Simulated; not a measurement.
C₂H₅InOS (`O/C=[C](\S)[InH2]`), one more setting.

```yaml
crystal:
  periodic: [false, false, false]
  atoms:
    - {symbol: O, position_ang: [-0.190811, -1.211408, 2.024775]}
    - {symbol: C, position_ang: [-0.271301, -0.166389, 1.223842]}
    - {symbol: C, position_ang: [0.130019, -0.089233, -0.058003]}
    - {symbol: S, position_ang: [1.199518, -1.484239, -0.557685]}
    - {symbol: In, position_ang: [-0.154823, 1.644546, -1.185955]}
    - {symbol: H, position_ang: [0.407150, -1.864901, 1.570908]}
    - {symbol: H, position_ang: [-0.830502, 0.697867, 1.654762]}
    - {symbol: H, position_ang: [0.301401, -2.120896, -1.327729]}
    - {symbol: H, position_ang: [-1.112115, 2.859873, -0.530569]}
    - {symbol: H, position_ang: [0.472434, 1.714009, -2.763489]}
basis:
  gaussian: {orbitals: def2-TZVPP}
hamiltonian: {xc: {name: r2SCAN50}}
output: {forces: true}
```

```sh
$ dft run in.yaml --threads 4 --pin off --events-out ev --progress --plain --max-ram 10444MiB
```

Output, abridged:

```
Functional definition: r2SCAN50
1774 factors; their error is unknown
mean field evaluation 1: about -20203.6267 eV, gradient 4.5e1 eV
mean field evaluation 2: about -20203.0738 eV, gradient 4.7e1 eV
mean field evaluation 4: about -20207.9905 eV, gradient 1.4e0 eV
mean field evaluation 8: about -20207.9956 eV, gradient 4.4e-2 eV
mean field evaluation 16: about -20208.1340 eV, gradient 1.4e-4 eV
mean field -20208.13397525 eV, -742.6352260251 hartree, gradient 5.8e-5 eV, S^2 0.000000; 0 other end points of the search recorded, 0 dependent functions left out
reference -20208.13398487 eV, -742.6352263788 hartree; 31, 31 occupied and 224, 224 virtual orbitals, 1774 factors
Total energy: -20208.13398487 eV, -742.6352263788 hartree
Atom 0 at    -0.190811    -1.211408     2.024775 Å, force     1.282211    -0.471383    -0.570784 eV/Å
Atom 1 at    -0.271301    -0.166389     1.223842 Å, force    -1.158600     0.758464    -0.294852 eV/Å
Atom 2 at     0.130019    -0.089233    -0.058003 Å, force     1.069856    -0.902323     0.620995 eV/Å
Atom 3 at     1.199518    -1.484239    -0.557685 Å, force    -0.963636     0.557679    -0.116613 eV/Å
Atom 4 at    -0.154823     1.644546    -1.185955 Å, force     0.082964    -0.115395    -0.370216 eV/Å
Atom 5 at     0.407150    -1.864901     1.570908 Å, force    -1.053914     0.918107     0.596596 eV/Å
Atom 6 at    -0.830502     0.697867     1.654762 Å, force     0.575572    -1.125541    -0.212693 eV/Å
Atom 7 at     0.301401    -2.120896    -1.327729 Å, force     0.283965     0.067245     0.182119 eV/Å
Atom 8 at    -1.112115     2.859873    -0.530569 Å, force    -0.194278     0.303202     0.234287 eV/Å
Atom 9 at     0.472434     1.714009    -2.763489 Å, force     0.075860     0.009944    -0.068838 eV/Å
Dipole moment:    -0.105298     0.011499    -0.048680 e Å
```

Run time 7.5 s (4 threads of an Intel Xeon Platinum 8259CL on a shared host); peak host memory 0.9 GiB.
